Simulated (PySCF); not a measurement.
**Dipole response of Rn⁴⁴⁺ (radon, charge +44)**

[Kr] 4d6, high-spin 5D determinant. All numbers are calculated (PySCF 2.14, the non-relativistic Hamiltonian (point nucleus), in an uncontracted even-tempered set (17 s from 5.2 bohr⁻², ratio 2.5; 12 p from 6.7 bohr⁻², ratio 2.5; 9 d from 6.7 bohr⁻², ratio 2.5; 4 f from 31 bohr⁻², ratio 2.7; 3 g from 46 bohr⁻², ratio 2.7)). Coupled (time-dependent) response in atomic units; α is the mean over directions.

```
method  mean α (bohr³)               α xx, yy, zz  C₆ (like pair)      S(−4)
  PBE0         0.02151  0.02017, 0.02017, 0.02419        0.004867  0.0002316
```

S(−4) is the Cauchy moment in α(ω) = α(0) + S(−4) ω² + …

Spin-orbit coupling is absent.

α(iu) at PBE0:

```tsv
u (hartree)	α(iu) (bohr³)
0	0.02151
1.00	0.02128
2.00	0.02064
4.00	0.01855
6.00	0.01615
8.00	0.01400
10.0	0.01223
15.0	0.009159
20.0	0.007287
30.0	0.005163
50.0	0.003236
```

A single London oscillator, α(iu) = α/(1 + u²/ω²), gives C₆ = (3/4) ω α². Matching the computed C₆ needs ω = 4 × 0.004867 / (3 × 0.02151²) = 14.0 hartree.

For an ion, C₆ is the dispersion term alone; charge-induced terms of lower order in 1/R come first.

The components differ because the open shell of this determinant is not spherical; for a pure term their mean is the scalar polarisability.

A non-relativistic calculation at this Z misses sizeable relativistic shifts. Spin-orbit coupling is strong in this species (close to jj coupling), so the high-spin LS determinant is a model state, not a physical level.
